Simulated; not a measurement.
Results of a calculation; reference values are marked as such.
Lu12+, 59 electrons, occupied as [Kr] 4d10 4f11 5s2.

Level of theory: scalar-relativistic Kohn-Sham, PBE, spin-unpolarised, spherical densities, finite nucleus; Fermi nuclear charge, rms radius 5.37 fm (a radial shooting solver on a logarithmic mesh with Libxc functionals).

Energy parts (hartree):
| part | energy |
|---|---|
| total | -14515.5889 |
| kinetic | 15860.6209 |
| electron-nucleus | -35250.8388 |
| Hartree | 5166.2450 |
| exchange-correlation | -291.6160 |

Orbitals (lengths in bohr, moments of r in powers of bohr; <r^-3> diverges for s and p1/2; r(max) is where P^2 peaks; r(90%) holds 90 % of the orbital's charge):
orbital  occ.  eigenvalue (hartree)   r(max)       <r^4>  r(90%)  <r^-3>
1s          2             -2332.354  0.01214   7.072e-07  0.0351       -
2s          2             -404.3225  0.06931   0.0001081   0.127       -
2p          6             -356.8252  0.05660  0.00008343   0.119   16860
3s          2             -98.38671   0.1957    0.004020   0.312       -
3p          6             -84.12540   0.1931    0.004279   0.317    3700
3d         10             -66.98914   0.1574    0.003326   0.299   483.8
4s          2             -26.43307   0.4452     0.09399   0.682       -
4p          6             -21.71957   0.4657      0.1227   0.730   858.2
4d         10             -15.55603   0.4778      0.1748   0.801   96.52
5s          2              -9.63854   0.9717       1.897    1.44       -
4f         11              -8.66678   0.4533      0.3625   0.963   17.12
5p          0              -8.21395    1.060       2.746    1.58   186.7
5d          0              -6.32326    1.217       4.961    1.84   19.19
6s          0              -5.06330    1.856       19.02    2.55       -
5f          0              -4.39723    1.539       12.46    2.33   3.482

The highest occupied level is 4f at -235.84 eV. For comparison, the ionisation energy in NIST's Atomic Spectra Database is 276 eV (theoretical). In exact Kohn-Sham theory the highest level is minus the ionisation energy, but local and semilocal functionals leave it too shallow, through self-interaction and a potential that decays too fast; potentials with the right tail come closer. Summed over all electrons, <r^2> = 13.57 bohr^2, which gives a Langevin (diamagnetic) susceptibility term of -10.7 x 10^-6 cm^3/mol. The electron density at the nucleus is 1.177e+06 e/bohr^3 (large components only).

Beside tabulated values, note that spin-unpolarised runs miss the spin-polarisation part of the exchange energy of open shells.

Timing: the run behind this needed 0.18 s (wall time) on one thread (processor not recorded).
